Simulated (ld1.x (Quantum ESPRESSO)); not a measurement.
**Nb: ultrasoft pseudisation with revPBE, scalar-relativistic reference atom.**

ld1.x (Quantum ESPRESSO) 7.5 input, shortened:

```
&input
   title='Nb', zed=41., rel=1, dft='REVPBE', iswitch=3,
   config='[Kr] 4d4 5s1 5p0'
 /
 &inputp
   pseudotype=3, tm=.true., lloc=-2, rcloc=1.90,
   nlcc=.true.
 /
6
4S  1  0   2.00   0.00  1.50  1.60  0.0
5S  2  0   1.00   0.00  1.50  1.60  0.0
4P  2  1   6.00   0.00  1.75  2.05  0.0
5P  3  1   0.00   0.00  1.75  2.05  0.0
4D  3  2   4.00   0.00  2.15  2.30  0.0
4D  3  2   0.00   0.10  2.15  2.30  0.0
 &test
   configts(1)='4s2 4p6 4d4 5s1 5p0'
 /
```

All-electron outer shells of the reference configuration (revPBE, scalar-relativistic, ld1.x):

```json
{"shell": "3p", "level (eV)": "-346.81", "outermost node (bohr)": "0.17", "outermost maximum (bohr)": "0.39"}
{"shell": "3d", "level (eV)": "-196.22", "outermost node (bohr)": "–", "outermost maximum (bohr)": "0.34"}
{"shell": "4s", "level (eV)": "-58.35", "outermost node (bohr)": "0.53", "outermost maximum (bohr)": "1.04"}
{"shell": "4p", "level (eV)": "-34.48", "outermost node (bohr)": "0.54", "outermost maximum (bohr)": "1.12"}
{"shell": "5s", "level (eV)": "-3.90", "outermost node (bohr)": "1.41", "outermost maximum (bohr)": "3.08"}
{"shell": "4d", "level (eV)": "-2.99", "outermost node (bohr)": "0.55", "outermost maximum (bohr)": "1.49"}
{"shell": "5p", "level (eV)": "-1.08", "outermost node (bohr)": "1.63", "outermost maximum (bohr)": "4.26"}
```

Problem. Is the overlap operator S = 1 + Σ q|β⟩⟨β| positive definite (Bessel basis up to 400 Ry)?

Solution. Yes: its lowest eigenvalue is 0.18 (s channel).

Problem. Tests: 4s2 4p6 4d4 5s0 5p0; 4s2 4p6 4d3 5s0 5p0; 4s2 4p6 4d2 5s0 5p0; 4s2 4p6 4d3 5s1 5p1; 4s2 4p6 4d4.5 5s0.5 5p0; 4s2 4p6 4d4 5s0.5 5p0; 4s2 4p6 4d5 5s0 5p0. Which has the largest error in its energy relative to the reference configuration, and how large is it?

Solution. 4s2 4p6 4d3 5s0 5p0, with +1109 meV (all-electron minus pseudo) on +20.48 eV.

A Bessel basis up to 400 Ry misses an occupied level by 0.96 Ry, so cutoffs and ghosts were not judged. The potential misses its own reference levels by up to 0.8 eV.

The calculation behind this needed 4.4 s of wall time on one thread (processor not recorded).
